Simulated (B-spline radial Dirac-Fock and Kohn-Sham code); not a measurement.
# Core-hole lifetimes of Fr⁵⁺

System: the Fr⁵⁺ ion in the configuration [Xe] 4f14 5d10 6s2 6p2.

The run's input, task.json:

```json
{"items": [{
  "Z": 87,
  "q": 5,
  "cfg": [[1, 0, 2], [2, 0, 2], [2, 1, 6], [3, 0, 2], [3, 1, 6], [3, 2, 10], [4, 0, 2], [4, 1, 6], [4, 2, 10], [4, 3, 14], [5, 0, 2], [5, 1, 6], [5, 2, 10], [6, 0, 2], [6, 1, 2]],
  "A": 223,
  "rrms": 5.6951,
  "do": ["binding", "quiet", "decay"],
  "holes": ["K", "L1", "L2", "L3", "M1", "M2", "M3", "M4", "M5", "N1", "N2", "N3", "N4", "N5", "N6", "N7"]
}]}
```

Launch: `python xray_run.py task.json out`

Method: independent-particle radiative and Coulomb Auger rates from relativistic LDA hole-state orbitals, with Dirac-Fock energies. Computed with an atomic code on a B-spline grid.

Partial widths are in eV. Coster-Kronig decay leaves a hole in the same principal shell; its rates are the weakest part of the model, often 1.5 to 2.5 times too large and more for N holes. Holes without an open Auger channel, or with an unreliable SCF state, are not listed.

```tsv
hole	radiative	Auger	Coster-Kronig	total	fluorescence yield	lifetime (fs)
1s	72.4	1.88	0	74.3	?	?
2s	1.84	2.16	11.2	15.2	0.121	0.0432
2p1/2	3.19	3.05	0.814	7.06	0.453	0.0933
2p3/2	2.74	4.30	0	7.04	0.390	0.0934
3s	0.0799	1.48	17.2	18.8	0.00426	0.0351
3p1/2	0.0894	1.58	12.1	13.8	0.00650	0.0479
3p3/2	0.0980	2.11	7.63	9.84	0.00996	0.0669
3d3/2	0.123	2.88	0.00576	3.01	0.0408	0.219
3d5/2	0.115	3.06	0	3.18	0.0361	0.207
4s	0.00386	0.331	12.0	12.4	0.000312	0.0532
4p1/2	0.00540	0.343	12.7	13.0	0.000416	0.0506
4p3/2	0.00379	0.383	7.00	7.39	0.000512	0.0891
4d3/2	0.00291	0.509	4.90	5.41	0.000538	0.122
4d5/2	0.00235	0.581	4.51	5.09	0.000461	0.129
4f5/2	6.04e-05	0.0730	0	0.0730	0.000827	9.01
4f7/2	5.55e-05	0.0703	0	0.0703	0.000789	9.36
```

Q: What are the fluorescence yield and the lifetime of the 1s hole?

A: The yield is the radiative width over the total, 0.975, and the lifetime is ħ/Γ = 0.00886 fs.
